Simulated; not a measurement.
Reactions of `[SiH3][O][GaH][SiH3]`.

Calculated with an electronic-structure code (gas phase, PBE0-D4/def2-TZVP geometries, no zero-point term in ΔE). CBS: MP2 limit from def2 TZ/QZ plus the TZ coupled-cluster correction, frozen cores. This one scheme is used for every species, atoms too. For atomizations the MP2-based limit and the directly extrapolated one differ by several kJ/mol either way, and by 10 to 25 for some Ge, Se and Sn compounds, so smaller differences from it don't rank the levels. Functionals use def2-TZVPP. No spin–orbit coupling; open shells (•) take unrestricted orbitals. Spin–orbit coupling would lower the free atoms: a little for O, Si; clearly for Ga. For Br, Ga outer-core shells are correlated without core-valence functions, so the limit isn't a true one: a few kJ/mol of doubt a bond, and 10 to 20 or more in all where bonds break to atoms. Scalar relativity is left out up to krypton. Each species was taken in one conformer, which may not be the lowest.

```json
{"reaction": "`[SiH3][O][GaH][SiH3]` + `[OH][AlH2]` → `[AlH2][O][GaH][SiH3]` + `O[SiH3]`", "B2PLYP (kJ/mol)": "2", "ωB97M-V (kJ/mol)": "5", "PBE-D4 (kJ/mol)": "6"}
{"reaction": "`[SiH3][O][GaH][SiH3]` → Ga• + 7 H• + O• + 2 Si•", "B2PLYP (kJ/mol)": "3229", "ωB97M-V (kJ/mol)": "3270", "PBE-D4 (kJ/mol)": "3229"}
{"reaction": "`[SiH3][O][GaH][SiH3]` + HCl → `[SiH3][GaH][Cl]` + `O[SiH3]`", "B2PLYP (kJ/mol)": "-46", "ωB97M-V (kJ/mol)": "-48", "PBE-D4 (kJ/mol)": "-47"}
{"reaction": "`[SiH3][O][GaH][SiH3]` + NH₃ → `[NH2][GaH][O][SiH3]` + SiH₄", "B2PLYP (kJ/mol)": "-33", "ωB97M-V (kJ/mol)": "-28", "PBE-D4 (kJ/mol)": "-11"}
{"reaction": "`[SiH3][O][GaH][SiH3]` + `BN` → `B[NH][GaH][O][SiH3]` + SiH₄", "B2PLYP (kJ/mol)": "-24", "ωB97M-V (kJ/mol)": "-19", "PBE-D4 (kJ/mol)": "-1"}
{"reaction": "`[SiH3][O][GaH][SiH3]` + H₂ → `[SiH3][O][GaH2]` + SiH₄", "B2PLYP (kJ/mol)": "-7", "ωB97M-V (kJ/mol)": "-4", "PBE-D4 (kJ/mol)": "14"}
{"reaction": "`[SiH3][O][GaH][SiH3]` + `O=C[SiH](O)Cl` → `O=C([SiH3])[SiH](O)Cl` + `[SiH3][O][GaH2]`", "B2PLYP (kJ/mol)": "36", "ωB97M-V (kJ/mol)": "34", "PBE-D4 (kJ/mol)": "41"}
{"reaction": "`[SiH3][O][GaH][SiH3]` → `[SiH3][O][GaH]`• + `[SiH3]`•", "B2PLYP (kJ/mol)": "279", "ωB97M-V (kJ/mol)": "296", "PBE-D4 (kJ/mol)": "285"}
{"reaction": "`[SiH3][O][GaH][SiH3]` + H₂S → `[SiH3][GaH][SH]` + `O[SiH3]`", "B2PLYP (kJ/mol)": "-18", "ωB97M-V (kJ/mol)": "-20", "PBE-D4 (kJ/mol)": "-27"}
{"reaction": "`[SiH3][O][GaH][SiH3]` + HBr → `[SiH3][O][GaH][Br]` + SiH₄", "B2PLYP (kJ/mol)": "-122", "ωB97M-V (kJ/mol)": "-118", "PBE-D4 (kJ/mol)": "-101"}
```

(1) Give the CCSD(T)/CBS values in the same order. (Best estimate.)

Largest T1 diagnostic: 0.016, for `[SiH3][O][GaH]`•.

## Answers

(1) Computed: 6, 3295, -44, -30, -24, 2, 39, 309, -20, -117 kJ/mol.

Wall times of runs on species here (2 to 12 atoms): PBE-D4/def2-TZVPP single point (21 runs), 0.1 to 3.4 s each; PBE0-D4/def2-TZVPP single point (21 runs), 0.05 to 4.5 s each; B97M-V/def2-TZVPP single point (21 runs), 0.15 to 13 s each; wB97M-V/def2-TZVPP single point (21 runs), 0.15 to 16 s each; PBE0-D4/def2-TZVP relaxation (21 runs), 0.15 s to 2.7 min each; PBE0-D4/def2-TZVP vibrational analysis (21 runs), 0.15 s to 3.9 min each. They ran on 2 to 4 threads of various AMD EPYC, Arm Neoverse and Intel Xeon processors (where recorded). Some hosts were shared, and the program was a development build.
